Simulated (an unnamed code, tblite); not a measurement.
Removing and adding an electron: Ni tetraethynylporphyrin (C28H12N4Ni). Charge 0, multiplicity 1. Geometry: PBE-D4/def2-SVP. The unnamed code, gas phase; energy differences of separate SCF runs; the oxidised species was run as a doublet alone; the reduced species was run as a doublet alone.

```xyz
45

C    -5.7481   -2.0271   -0.2607
C    -4.5922   -1.6209   -0.2082
C    -3.2479   -1.1469   -0.1468
C    -3.0154    0.2072    0.1361
C    -4.0874    1.1396    0.3692
C    -3.4998    2.3494    0.6118
C    -2.0788    2.1356    0.5221
N    -1.7763    0.8169    0.2293
C    -1.1514    3.1702    0.7142
C    -1.6283    4.4815    1.0122
C    -2.0395    5.6080    1.2690
C     0.2311    2.9523    0.6212
C     1.1912    4.0081    0.8131
C     2.4243    3.4416    0.6508
C     2.1966    2.0493    0.3633
N     0.8466    1.7440    0.3435
C     3.2481    1.1482    0.1400
C     4.5922    1.6235    0.1978
C     5.7474    2.0320    0.2479
C     3.0159   -0.2071   -0.1372
C     4.0881   -1.1405   -0.3659
C     3.5006   -2.3514   -0.6032
C     2.0795   -2.1371   -0.5155
N     1.7768   -0.8174   -0.2279
C     1.1520   -3.1717   -0.7078
C     1.6285   -4.4841   -1.0020
C     2.0374   -5.6120   -1.2560
C    -0.2307   -2.9527   -0.6203
C    -1.1908   -4.0075   -0.8163
C    -2.4241   -3.4400   -0.6593
C    -2.1964   -2.0480   -0.3700
N    -0.8462   -1.7438   -0.3451
H    -6.7669   -2.3852   -0.3068
H    -5.1491    0.8747    0.3445
H    -3.9634    3.3157    0.8337
H    -2.4019    6.6009    1.4950
H     0.9270    5.0452    1.0423
H     3.4151    3.9022    0.7151
H     6.7656    2.3920    0.2919
H     5.1497   -0.8753   -0.3421
H     3.9643   -3.3187   -0.8207
H     2.3980   -6.6061   -1.4800
H    -0.9266   -5.0449   -1.0444
H    -3.4150   -3.8997   -0.7276
Ni    0.0002   -0.0001   -0.0001
```

The xTB rows come from tblite. B3LYP takes the VWN-RPA correlation. Single mean-field runs in def2-SVP are fitted with def2-universal-jkfit. HOMO above LUMO, or a gap near zero within one spin, warns that the state may not be the lowest or that an electron is smeared out.

| level | −HOMO (eV) | vertical IE (eV) | −LUMO (eV) | vertical EA (eV) | HOMO–LUMO gap (eV) | IE − EA (eV) | remarks |
| --- | --- | --- | --- | --- | --- | --- | --- |
| GFN1-xTB | 10.70 | 12.31 | 9.23 | 7.66 | 1.46 | 4.65 | – |
| GFN2-xTB | 9.80 | 11.45 | 8.30 | 6.69 | 1.49 | 4.76 | – |
| r2SCAN-D4/def2-SVP | 5.18 | 6.70 | 3.38 | 1.91 | 1.80 | 4.79 | gap within one spin near zero (-1 doublet), restricted SCF unstable in HF (singlet), spin-contaminated (⟨S²⟩ 0.97) (-1 doublet), spin-contaminated (⟨S²⟩ 1.03) (+1 doublet) |
| B3LYP-D4/def2-SVP | 5.54 | – | 2.91 | 1.85 | 2.63 | – | restricted SCF unstable in HF (singlet), spin-contaminated (⟨S²⟩ 1.02) (-1 doublet) |

Run but left out: PBE-D4/def2-SVP (charge +1 doublet: an occupied level 0.00 eV above an empty one); B3LYP-D4/def2-SVP, PBE0-D4/def2-SVP, CAM-B3LYP-D4/def2-SVP, ωB97X-V/def2-SVP (charge +1 doublet: ⟨S²⟩ 1.08 to 1.28, where a pure state has 0.75); PBE-D4/def2-SVP (charge -1 doublet: an occupied level 0.01 eV above an empty one); PBE0-D4/def2-SVP, CAM-B3LYP-D4/def2-SVP, ωB97X-V/def2-SVP (charge -1 doublet: ⟨S²⟩ 1.17 to 1.20, where a pure state has 0.75).   Raw xTB energy differences between charge states are shifted by several eV; the methods need an empirical correction for them. Sets without diffuse functions give affinities that are too small.

Wall times with 45 atoms in the input: B3LYP-D4/def2-SVP single point in the unnamed code (2 runs), 4.6 to 13 s each on one NVIDIA H100 GPU, with 2 threads; r2SCAN-D4/def2-SVP single point in the unnamed code (3 runs), 7 to 18 s each on one NVIDIA H100 GPU, with 2 threads. They ran on 2 threads of AMD EPYC 7R13, plus one NVIDIA H100 GPU. Each time covers all that its run computed. The hosts and some GPUs were shared, and the unnamed code was a development build.
